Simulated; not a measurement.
The same redistribution along the group B, Ga, In.

Computed with an electronic-structure code on PBE0-D4/def2-TZVP structures; ΔE is electronic, products minus reactants. CCSD(T)/CBS adds triple-zeta CCSD(T) − MP2 to the extrapolated MP2 energy (def2 sets, frozen cores). This one scheme is used for every species. DFT in def2-TZVPP. def2 core potentials past Kr. For Br, Ga, In outer-core shells are correlated without core-valence functions, which leaves a few kJ/mol of doubt a bond. Scalar relativity is left out up to krypton. Each species was taken in one conformer, which may not be the lowest.

| reaction | ωB97M-V (kJ/mol) | PBE-D4 (kJ/mol) | ωB97X-V (kJ/mol) |
| --- | --- | --- | --- |
| `COB(C)N` + `O[Si]Br` → `CB(N)O` + `CO[Si]Br` | -4 | -7 | -5 |
| `C[O][Ga]([CH3])[NH2]` + `O[Si]Br` → `[CH3][Ga]([NH2])[OH]` + `CO[Si]Br` | -9 | -10 | -9 |
| `C[O][In]([CH3])[NH2]` + `O[Si]Br` → `[CH3][In]([NH2])[OH]` + `CO[Si]Br` | -10 | -11 | -10 |

Task: Give the CCSD(T)/CBS values in the same order. (An estimate is asked.)

Result: Computed: -6, -11, -11 kJ/mol.

Largest T1 diagnostic: 0.015, for `C[O][In]([CH3])[NH2]`.

Wall times of runs on species here: PBE0-D4/def2-TZVP vibrational analysis (7 runs), 89 s to 3.2 min each. They ran on 2 to 4 threads of various AMD EPYC, Arm Neoverse and Intel Xeon processors (where recorded), plus one NVIDIA H100 GPU for 2 of the runs. Some shared hosts and GPUs; development build.
